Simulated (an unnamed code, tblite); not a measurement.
Isomers of Sn₄Te₉⁻ (doublet), found by a short tight-binding search and relaxed with r2SCAN-D4/def2-SVP in the unnamed code.

In the def2 sets Sn, Te take a core potential; there is no spin–orbit coupling. The xTB rows come from tblite. Correlated methods freeze 52 core orbitals; core or outer-core shells of Sn, Te are correlated, in sets that lack core-valence functions. Single mean-field runs in def2-TZVP are fitted with def2-universal-jkfit.

Other spin states weren't relaxed.

A:

```tsv
atom	x (Å)	y (Å)	z (Å)
Sn1	-0.680	-6.450	2.850
Sn2	-1.548	4.510	-3.425
Sn3	0.797	-0.118	0.759
Sn4	-2.466	2.380	0.601
Te5	0.065	-3.742	2.707
Te6	0.975	-3.008	0.038
Te7	3.693	-2.168	-0.046
Te8	-1.476	-5.273	5.130
Te9	-1.227	0.617	-1.244
Te10	1.079	5.519	-2.656
Te11	-2.809	4.703	-0.815
Te12	2.937	0.262	-1.172
Te13	0.661	2.767	-2.727
```

B:

```xyz
13

Sn    1.9381   -0.3927    0.6257
Sn    1.3843    2.4290   -0.5753
Sn   -1.3030   -1.0687   -2.1588
Sn   -1.3456   -1.1775    0.8923
Te   -1.3345    1.6261   -2.9575
Te    1.4309    1.6619   -3.3284
Te    4.1753    1.4657   -0.2556
Te    2.0041    0.8862    3.1301
Te   -2.4337   -3.8745    0.6238
Te   -4.4044   -1.9675    0.4429
Te   -4.2069   -0.9615   -2.1474
Te    4.4228    2.4597    2.2864
Te   -0.3274   -1.0863    3.4218
```

Estimate their order by electronic energy at PBE-QIDH/def2-TZVP, counted from the lowest.

B (0.0) < A (19.3), in kcal/mol.

Do the other levels pick the same lowest one?

Not HF/def2-SVP. Energies above each level's lowest (kcal/mol):

```tsv
level	A	B
GFN1-xTB	34.6	0.0
GFN2-xTB	38.2	0.0
HF/def2-SVP	0.0	1.8
PBE-D4/def2-SVP	12.0	0.0
PBE-D4/def2-TZVP	13.7	0.0
r2SCAN-D4/def2-TZVP	12.2	0.0
PBE0-D4/def2-SVP	14.4	0.0
PBE0-D4/def2-TZVP	16.2	0.0
PBE-QIDH/def2-TZVP	19.3	0.0
RPA@PBE/def2-SVP	9.4	0.0
MP2/def2-SVP	15.4	0.0
```
Point groups (tolerance 0.1 Å): A not assigned, B not assigned. Lower isomers may exist.

Time and hardware: 20 timed runs behind this (inputs of 13 atoms), on 1 to 2 threads of AMD EPYC 7R13, plus one NVIDIA H100 GPU for 16 of the runs. Of these: MP2/def2-SVP single point in the unnamed code (2 runs), 8.5 to 11 s each on one NVIDIA H100 GPU, with 2 threads. The hosts and some GPUs were shared with other jobs. The unnamed code was a development build.
